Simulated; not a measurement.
Task: The mean radii <r> (bohr) of the occupied orbitals of an atom or ion are listed with their occupations. Calculated with a radial shooting solver on a logarithmic mesh with Libxc functionals: non-relativistic Kohn-Sham, BLYP, spin-polarised, spherical densities, point nucleus.

orbital  occ.      <r>
1s up       1  0.01313
1s down     1  0.01313
2s up       1  0.05451
2s down     1  0.05451
2p up       3  0.04585
2p down     3  0.04585
3s up       1   0.1335
3s down     1   0.1335
3p up       3   0.1259
3p down     3   0.1259
3d up       5   0.1082
3d down     5   0.1082
4s up       1   0.2743
4s down     1   0.2743
4p up       3   0.2710
4p down     3   0.2710
4d up       5   0.2616
4d down     5   0.2616
4f up       7   0.2398
4f down     7   0.2398
5s up       1   0.5316
5s down     1   0.5316
5p up       3   0.5426
5p down     3   0.5426
5d up       5   0.5681
5d down     5   0.5680
5f up       7   0.6308
5f down     7   0.6307
6s up       1    1.086
6s down     1    1.086
6p up       3    1.165
6p down     3    1.164
6d up       5    1.426
6d down     5    1.418
7s up       1    2.729
7s down     1    2.723
7p up       3    3.355

Name the element and its charge. Open shells, if any, are filled with parallel spins first.

Result: Z = 115, moscovium, charge 0: Mc in [Rn] 5f14 6d10 7s2 7p3. The 1s radius gives Z: for a bare nucleus <r> = 1.5/Z, 0.01304 bohr for Z = 115, and screening makes it slightly larger (0.01313 here). The occupations add up to 115, and the charge is Z minus that.

The calculation behind this needed 0.38 s (wall time) on one thread of Arm Neoverse N1. The host was shared with other jobs, which can slow a run.
